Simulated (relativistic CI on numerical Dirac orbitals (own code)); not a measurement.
# Level scheme of Bk⁷³⁺

Calculated at this level of theory: Dirac-Coulomb-Breit CI, separate exchange-only KLI orbitals for each configuration, QED by a radiative potential, unscaled Slater integrals (own radial code, finite nucleus).

Configuration list (outside the closed core [Ne]): 3s²3p⁶3d⁶, 3s²3p⁵3d⁷, 3s²3p⁴3d⁸, 3s3p⁶3d⁷, 3p⁶3d⁸, 3s3p⁵3d⁸, 3s²3p⁶3d⁵4s, 3s²3p⁶3d⁵4p, 3s²3p⁴3d⁷4s, 3s²3p⁶3d⁵4d, 3s²3p⁵3d⁶4s, 3s²3p⁴3d⁷4p, 3s²3p⁶3d⁵4f, 3s²3p⁴3d⁷4d, 3s²3p⁵3d⁶4p, 3s3p⁵3d⁷4s, 3s²3p⁶3d⁴4s², 3s²3p⁵3d⁶4d, 3s3p⁶3d⁶4s, 3s²3p⁶3d⁵5s, 3s²3p⁵3d⁵4s², 3p⁶3d⁷4s, 3p⁶3d⁷4d, 3s3p⁶3d⁵4s². Levels of other configurations are missing.

The lowest level is 3s²3p⁶3d⁶ ³F4, with 43 % of that term; Hund's rules for 3s²3p⁶3d⁶ give ⁵D with J = 4, of which the calculation keeps J, while another term leads.

| No. | Configuration | Term | J | E (eV) | % | Next component (%) | Lifetime (s) | jj configuration (%) |
| --- | --- | --- | --- | --- | --- | --- | --- | --- |
| 1 | 3s²3p⁶3d⁶ | ³F | 4 | 0.000 | 43 | 23 ⁵D |  | 3d5/2^2 (100) |
| 2 | 3s²3p⁶3d⁶ | ³P | 2 | 12.497 | 35 | 23 ³D | 1.30e+01 | 3d5/2^2 (99) |
| 3 | 3s²3p⁶3d⁶ | ³P | 0 | 42.198 | 59 | 32 ¹S | 4.45e-02 | 3d5/2^2 (99) |
| 4 | 3s²3p⁶3d⁶ | ⁵D | 4 | 243.220 | 47 | 23 ³H | 6.38e-09 | 3d3/2^3 3d5/2^3 (100) |
| 5 | 3s²3p⁶3d⁶ | ⁵D | 3 | 243.524 | 52 | 31 ³F | 5.44e-09 | 3d3/2^3 3d5/2^3 (100) |
| 6 | 3s²3p⁶3d⁶ | ⁵D | 1 | 251.152 | 39 | 32 ³P | 4.70e-09 | 3d3/2^3 3d5/2^3 (100) |
| 7 | 3s²3p⁶3d⁶ | ³H | 6 | 252.573 | 63 | 37 ¹I | 1.20e-04 | 3d3/2^3 3d5/2^3 (100) |
| 8 | 3s²3p⁶3d⁶ | ³G | 5 | 253.509 | 63 | 37 ³H | 3.01e-08 | 3d3/2^3 3d5/2^3 (100) |
| 9 | 3s²3p⁶3d⁶ | ³F | 2 | 265.311 | 46 | 28 ³P | 1.04e-08 | 3d3/2^3 3d5/2^3 (99) |
| 10 | 3s²3p⁶3d⁶ | ³D | 3 | 267.351 | 35 | 23 ³G | 1.93e-08 | 3d3/2^3 3d5/2^3 (100) |
| 11 | 3s²3p⁶3d⁶ | ³P | 0 | 279.386 | 53 | 41 ¹S | 2.49e-06 | 3d3/2^3 3d5/2^3 (98) |
| 12 | 3s²3p⁶3d⁶ | ¹G | 4 | 287.923 | 50 | 25 ³F | 7.63e-07 | 3d3/2^3 3d5/2^3 (99) |
| 13 | 3s²3p⁶3d⁶ | ³P | 1 | 290.820 | 75 | 20 ³D | 1.30e-08 | 3d3/2^3 3d5/2^3 (100) |
| 14 | 3s²3p⁶3d⁶ | ³F | 3 | 290.931 | 59 | 36 ¹F | 2.81e-08 | 3d3/2^3 3d5/2^3 (100) |
| 15 | 3s²3p⁶3d⁶ | ¹D | 2 | 291.499 | 31 | 25 ³P | 9.26e-08 | 3d3/2^3 3d5/2^3 (99) |
| 16 | 3s²3p⁶3d⁶ | ⁵D | 2 | 493.567 | 66 | 20 ³P | 2.81e-09 | 3d3/2^2 3d5/2^4 (100) |
| 17 | 3s²3p⁶3d⁶ | ⁵D | 0 | 497.157 | 67 | 30 ¹S | 2.50e-09 | 3d3/2^2 3d5/2^4 (100) |
| 18 | 3s²3p⁶3d⁶ | ³H | 4 | 499.900 | 42 | 33 ³F | 3.72e-09 | 3d3/2^2 3d5/2^4 (100) |
| 19 | 3s²3p⁶3d⁶ | ⁵D | 3 | 504.669 | 38 | 17 ³G | 3.84e-09 | 3d3/2^2 3d5/2^4 (99) |
| 20 | 3s²3p⁶3d⁶ | ³H | 5 | 505.496 | 63 | 37 ³G | 6.08e-09 | 3d3/2^2 3d5/2^4 (100) |
| 21 | 3s²3p⁶3d⁶ | ¹I | 6 | 508.662 | 63 | 37 ³H | 1.11e-08 | 3d3/2^2 3d5/2^4 (100) |
| 22 | 3s²3p⁶3d⁶ | ³F | 3 | 517.072 | 42 | 35 ³G | 5.47e-09 | 3d3/2^2 3d5/2^4 (100) |
| 23 | 3s²3p⁶3d⁶ | ³D | 1 | 518.993 | 51 | 37 ³P | 4.49e-09 | 3d3/2^2 3d5/2^4 (99) |
| 24 | 3s²3p⁶3d⁶ | ¹G | 4 | 520.446 | 47 | 40 ³G | 8.08e-09 | 3d3/2^2 3d5/2^4 (100) |
| 25 | 3s²3p⁶3d⁶ | ³F | 2 | 523.816 | 35 | 31 ³P | 6.96e-09 | 3d3/2^2 3d5/2^4 (99) |
| 26 | 3s²3p⁶3d⁶ | ³F | 2 | 541.631 | 63 | 22 ³P | 4.47e-09 | 3d3/2^2 3d5/2^4 (100) |
| 27 | 3s²3p⁶3d⁶ | ³F | 4 | 548.670 | 63 | 33 ¹G | 7.44e-09 | 3d3/2^2 3d5/2^4 (100) |
| 28 | 3s²3p⁶3d⁶ | ¹D | 2 | 572.783 | 70 | 14 ³P | 8.99e-09 | 3d3/2^2 3d5/2^4 (99) |
| 29 | 3s²3p⁶3d⁶ | ¹S | 0 | 600.129 | 76 | 23 ³P | 7.27e-09 | 3d3/2^2 3d5/2^4 (99) |
| 30 | 3s²3p⁵3d⁷ | ⁵G° | 6 | 709.383 | 56 | 38 ³H° | 1.60e-11 | 3p3/2^3 3d5/2^3 (99) |

Energies count from the lowest computed level; ° marks odd parity; lifetimes are radiative, by E1, M1, E2, M2 decay to levels of this space only. Filled j subshells are mostly left out of the jj labels.

The mean weight of the leading LS term, summed over parents, in these 30 levels is 53 %, and that of the leading jj configuration (from the same eigenvectors) 99 %, so jj coupling describes them better and the LS labels are nominal.

At this charge energies of transitions that change n are usually good to better than 1 %, and those within a shell (Δn = 0) to a few per cent.

LS names give the leading component of a level, which can be under half, so a name can repeat, a term be missing and a line seem to break the LS rules.

The run behind this took 21 s on one thread (processor not recorded).
